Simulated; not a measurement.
BF3, charge -1, doublet, at a GFN2-xTB geometry (a state made from the parent by changing its charge; the spin is typed, not shown lowest) (a gas-phase anion, which may not be bound at this level); MP2/STO-3G.

This input is right and runs as meant.

Here is a job for the program.
Input:
```yaml
crystal:
  periodic: [false, false, false]
  atoms:
    - {symbol: B, position_ang: [-0.01665964, 0.22066266, 0.40640217]}
    - {symbol: F, position_ang: [-1.17616439, -0.61899512, 0.19030536]}
    - {symbol: F, position_ang: [0.04332344, 1.13683746, -0.71306201]}
    - {symbol: F, position_ang: [1.14209631, -0.64043271, 0.29697767]}
basis:
  gaussian:
    orbitals: STO-3G
total_charge: -1
magnetization: {spin_polarized: true, initial_magnetization: 1}
correlation: {method: mp2}
```

It converges to -318.46804 Eh.

Edit:
```diff
 correlation: {method: mp2}
+scf:
+  occupations: {method: fixed}
```

Problem. What happens when this is run?

Solution. A plane-wave key was typed in a Gaussian-basis run. The program stops before any SCF cycle: `Error: invalid value for 'basis.gaussian': such a run doesn't read scf.occupations; remove what it names`.

Edit:
```diff
     orbitals: STO-3G
-total_charge: -1
 magnetization: {spin_polarized: true, initial_magnetization: 1}
```

Problem. What does the program do after this edit?

Solution. The charge was typed as 0. The program stops before any SCF cycle: `Error: a molecule whose nuclei and cores have a total charge of 32 cannot have a net charge of 0 together with 1 unpaired electrons`.

Edit:
```diff
 correlation: {method: mp2}
+accuracy: tight
```

Problem. What happens when this is run?

Solution. accuracy has a value that isn't offered. The program stops before any SCF cycle: `Error: YAML parse error: error: line 14 column 1: unknown variant 'tight', expected one of low, medium, high`.

Edit:
```diff
 magnetization: {spin_polarized: true, initial_magnetization: 1}
-correlation: {method: mp2}
+correlation: {method: mp2, frozen_orbitals: {"B": 0}}
```

Problem. What happens when this is run?

Solution. frozen_orbitals names only one element. The program stops before any SCF cycle: `Error: "frozen_orbitals" has no count for F`.
